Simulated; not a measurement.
Gas-phase electronic energies from the program, PBE0-D4/def2-TZVP geometries. CCSD(T)/CBS adds triple-zeta CCSD(T) − MP2 to the extrapolated MP2 energy (def2 sets, frozen cores). Functionals use def2-TZVPP. B3LYP here is the variant with VWN-RPA as its local correlation; programs differ in this. One conformer a species, not always the lowest.

Consider the ligand exchange at the Si–N bond: `CN([SiH2]O)[SiH2]O` + `O[SiH2]F` → `O[SiH2]O[SiH2]F` + `CN[SiH2]O`.

CCSD(T)/CBS gives -0.59 eV.

Another level gave -0.72 eV. Which?
A. ωB97M-V/def2-TZVPP
B. SCS-MP2/def2-TZVPP
C. B3LYP/def2-TZVPP
D. PBE-D4/def2-TZVPP

C. B3LYP -0.72, ωB97M-V -0.58, PBE-D4 -0.51, SCS-MP2/def2-TZVPP -0.62 eV.

Largest T1 diagnostic among the species: 0.012.

The D4 term adds +0.11 eV with B3LYP and +0.06 eV with PBE0; it sums over pairs of atoms, weighted by their polarisabilities, and B3LYP, whose exchange is more repulsive, gets the larger term. In def2-TZVPP, CCSD(T) changes the Hartree–Fock value by +0.28 eV (the triples alone add +0.05 eV) and MP2 changes it by +0.29 eV.

CCSD(T)/CBS has its own doubt, a few kJ/mol and more with outer-core shells, so smaller differences from it don't rank the levels.

Wall-clock times of runs on species here: PBE0-D4/def2-TZVP vibrational analysis (3 runs), 38 s to 2.4 min each. They ran on 2 to 4 threads of Arm Neoverse V1 or Arm Neoverse V2 (where recorded). Some shared hosts; development build.
